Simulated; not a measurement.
Compare A (`CC1=CCCCC1`) with its isomer B (`C[C@@]12CCC[C@@H]1C2`).

Program: an electronic-structure code. Geometries: PBE0-D4/def2-TZVP. ΔE: electronic, gas phase. CBS: MP2 limit from def2 TZ/QZ plus the TZ coupled-cluster correction, frozen cores. Functionals use def2-TZVPP. B3LYP here is the variant with VWN-RPA as its local correlation; programs differ in this.

Q: Which isomer does CCSD(T)/CBS put lower? Give the gap. (Best estimate.)

A: the program gave: A, by 10.2 kcal/mol.

Q: Give E(B) − E(A) in kcal/mol with B2PLYP, MP2/def2-TZVPP, HF/def2-TZVPP, r2SCAN-D4, CCSD/def2-TZVPP, PBE0-D4, B3LYP. (Best estimate.)

A: the program gave: B2PLYP 11.6, MP2/def2-TZVPP 7.1, HF/def2-TZVPP 13.8, r2SCAN-D4 9.5, CCSD/def2-TZVPP 10.0, PBE0-D4 7.7, B3LYP 13.3. None reverses the order clearly.

Largest T1 diagnostic: 0.010.

In def2-TZVPP, CCSD(T) changes the Hartree–Fock value by −3.8 kcal/mol (the triples alone add −0.0 kcal/mol) and MP2 changes it by −6.7 kcal/mol. From PBE to PBE0 (25 % exact exchange), in def2-TZVPP and without D4, E(B) − E(A) moves by −1.4 kcal/mol.

Wall-clock times of runs on species here (19 atoms): PBE0-D4/def2-TZVPP single point (2 runs), 5.5 to 9.5 s each; PBE0-D4/def2-TZVP relaxation (2 runs), 14 to 21 s each. They ran on one NVIDIA H100 GPU, with 2 threads of AMD EPYC 7R13. The hosts and some GPUs were shared, and the program was a development build.
